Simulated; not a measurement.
```yaml
crystal:
  periodic: [false, false, false]
  atoms:
    - {symbol: Zr, position_ang: [1.138245, -0.045744, 1.332904]}
    - {symbol: Br, position_ang: [1.003873, -0.227940, 3.786836]}
    - {symbol: Br, position_ang: [3.876506, 0.172264, 0.867029]}
    - {symbol: O, position_ang: [-0.973859, 0.065586, 1.073729]}
    - {symbol: C, position_ang: [-1.624737, 0.757271, 0.848005]}
    - {symbol: C, position_ang: [-3.095805, 0.666655, 0.812420]}
    - {symbol: C, position_ang: [-1.539308, 2.266117, 0.745434]}
    - {symbol: C, position_ang: [-0.159106, 2.891616, 0.789842]}
    - {symbol: C, position_ang: [0.038767, 4.344426, 0.797315]}
    - {symbol: O, position_ang: [0.930870, 2.011493, 1.208716]}
    - {symbol: H, position_ang: [-4.038730, 1.392438, 0.510950]}
    - {symbol: H, position_ang: [-3.313809, -0.240524, 0.197982]}
    - {symbol: H, position_ang: [-3.564895, -0.067072, 1.749742]}
    - {symbol: H, position_ang: [-2.097713, 3.035876, 0.527594]}
    - {symbol: H, position_ang: [-0.588807, 4.853575, 0.824544]}
    - {symbol: H, position_ang: [0.854812, 4.536928, -0.048641]}
    - {symbol: H, position_ang: [0.690558, 4.714323, 1.751184]}
    - {symbol: O, position_ang: [0.992161, -2.121918, 0.828891]}
    - {symbol: C, position_ang: [0.856536, -2.811732, -0.059599]}
    - {symbol: C, position_ang: [0.773135, -4.328360, 0.285115]}
    - {symbol: C, position_ang: [0.749431, -2.438169, -1.489405]}
    - {symbol: C, position_ang: [0.929121, -0.974228, -1.663568]}
    - {symbol: C, position_ang: [0.779113, -0.420976, -3.220284]}
    - {symbol: O, position_ang: [1.050887, -0.055617, -0.950557]}
    - {symbol: H, position_ang: [0.767378, -4.770856, -0.598787]}
    - {symbol: H, position_ang: [1.795016, -4.638562, 0.666775]}
    - {symbol: H, position_ang: [-0.024204, -4.518404, 0.911473]}
    - {symbol: H, position_ang: [0.568043, -3.052165, -2.159786]}
    - {symbol: H, position_ang: [0.667561, -1.528819, -3.948933]}
    - {symbol: H, position_ang: [1.772009, -0.189140, -3.294552]}
    - {symbol: H, position_ang: [-0.018766, 0.216525, -3.335263]}
basis:
  gaussian: {orbitals: def2-mTZVP, fitting: {mean_field: def2-universal-jkfit}}
total_charge: 1
magnetization: {spin_polarized: true, initial_magnetization: 1}
hamiltonian: {xc: {name: B97}}
scf: {omitted_lower_state_checks: [starts]}
output: {forces: true}
```

```sh
$ dft run in.yaml --threads 2 --pin off --events-out ev --progress --plain --max-ram 32768MiB --backend cuda --devices 0, --max-vram 18GiB
```

It prints (some lines left out):

```
Functional definition: B97
2097 factors; integrals over basis functions are off by at most 9.1e-1 eV
mean field evaluation 1: about -160097.1144 eV, gradient 9.9e1 eV
mean field evaluation 2: about -159824.8232 eV, gradient 2.5e2 eV
mean field evaluation 4: about -160132.3136 eV, gradient 3.1e1 eV
mean field evaluation 8: about -160137.7896 eV, gradient 3.8e0 eV
mean field evaluation 16: about -160137.8982 eV, gradient 4.7e-2 eV
mean field evaluation 32: about -160137.8982 eV, gradient 1.3e-4 eV
mean field -160137.89823078 eV, -5884.9592146152 hartree, gradient 9.7e-6 eV, S^2 0.765494; 0 other end points of the search recorded, 0 dependent functions left out
reference -160137.89828417 eV, -5884.9592165771 hartree; 94, 93 occupied and 339, 340 virtual orbitals, 2097 factors
Total energy: -160137.89828417 eV, -5884.9592165771 hartree
Atom 0 at     1.138245    -0.045744     1.332904 Å, force     3.712770     1.648429    -0.038821 eV/Å
Atom 1 at     1.003873    -0.227940     3.786836 Å, force    -0.079719    -0.192230     0.546099 eV/Å
Atom 2 at     3.876506     0.172264     0.867029 Å, force    -1.416099    -0.226330     0.231635 eV/Å
Atom 3 at    -0.973859     0.065586     1.073729 Å, force    30.285716   -32.624592     9.636303 eV/Å
Atom 4 at    -1.624737     0.757271     0.848005 Å, force   -33.479206    36.465692    -9.216692 eV/Å
Atom 5 at    -3.095805     0.666655     0.812420 Å, force    -6.616170    -5.206203     0.983673 eV/Å
Atom 6 at    -1.539308     2.266117     0.745434 Å, force    10.794353    -1.306959     0.211980 eV/Å
Atom 7 at    -0.159106     2.891616     0.789842 Å, force    -0.873394    -4.543091     2.915531 eV/Å
Atom 8 at     0.038767     4.344426     0.797315 Å, force    22.303031   -12.948288     0.224041 eV/Å
Atom 9 at     0.930870     2.011493     1.208716 Å, force    -3.249474     2.311722    -1.817272 eV/Å
Atom 10 at    -4.038730     1.392438     0.510950 Å, force     3.343953    -1.088508     0.886795 eV/Å
Atom 11 at    -3.313809    -0.240524     0.197982 Å, force     0.056664     0.413812    -0.776276 eV/Å
Atom 12 at    -3.564895    -0.067072     1.749742 Å, force     1.467086     2.481330    -1.510819 eV/Å
Atom 13 at    -2.097713     3.035876     0.527594 Å, force    -4.567422     2.870641    -1.170556 eV/Å
Atom 14 at    -0.588807     4.853575     0.824544 Å, force   -18.284091    13.837686    -0.290160 eV/Å
Atom 15 at     0.854812     4.536928    -0.048641 Å, force    -1.854536     0.086940     1.357316 eV/Å
Atom 16 at     0.690558     4.714323     1.751184 Å, force    -1.171549    -1.332660    -1.831389 eV/Å
Atom 17 at     0.992161    -2.121918     0.828891 Å, force     1.295328     8.264049     8.781770 eV/Å
Atom 18 at     0.856536    -2.811732    -0.059599 Å, force    -1.838819    -9.730081    -9.179458 eV/Å
Atom 19 at     0.773135    -4.328360     0.285115 Å, force     3.721095     2.995059     0.963440 eV/Å
Atom 20 at     0.749431    -2.438169    -1.489405 Å, force     2.507689     8.199542     9.427934 eV/Å
Atom 21 at     0.929121    -0.974228    -1.663568 Å, force    -2.806874    -4.844463    -8.967427 eV/Å
Atom 22 at     0.779113    -0.420976    -3.220284 Å, force     0.034613    -8.395460     0.747422 eV/Å
Atom 23 at     1.050887    -0.055617    -0.950557 Å, force     0.888506     4.053342     6.086206 eV/Å
Atom 24 at     0.767378    -4.770856    -0.598787 Å, force    -0.880529    -2.705569    -3.870564 eV/Å
Atom 25 at     1.795016    -4.638562     0.666775 Å, force    -1.213832     0.430229     0.393205 eV/Å
Atom 26 at    -0.024204    -4.518404     0.911473 Å, force    -1.550658    -0.652052     1.474073 eV/Å
Atom 27 at     0.568043    -3.052165    -2.159786 Å, force    -1.548004    -5.474297    -6.421445 eV/Å
Atom 28 at     0.667561    -1.528819    -3.948933 Å, force     0.049805     3.639116     1.860495 eV/Å
Atom 29 at     1.772009    -0.189140    -3.294552 Å, force     2.351500     1.803002    -1.254477 eV/Å
Atom 30 at    -0.018766     0.216525    -3.335263 Å, force    -1.381732     1.770193    -0.382562 eV/Å
Dipole moment:    -1.770641    -0.089911    -1.195328 e Å
Checks for a lower state left out: starts
```

Hardware: 2 threads of AMD EPYC 7R13 on a shared host and a share (18 GiB) of an NVIDIA H100 80GB HBM3. Wall time 21 s, peak host memory 1.6 GiB.

In the def2 sets Zr takes a core potential; there is no spin–orbit coupling.

The dipole of an ion depends on the origin.
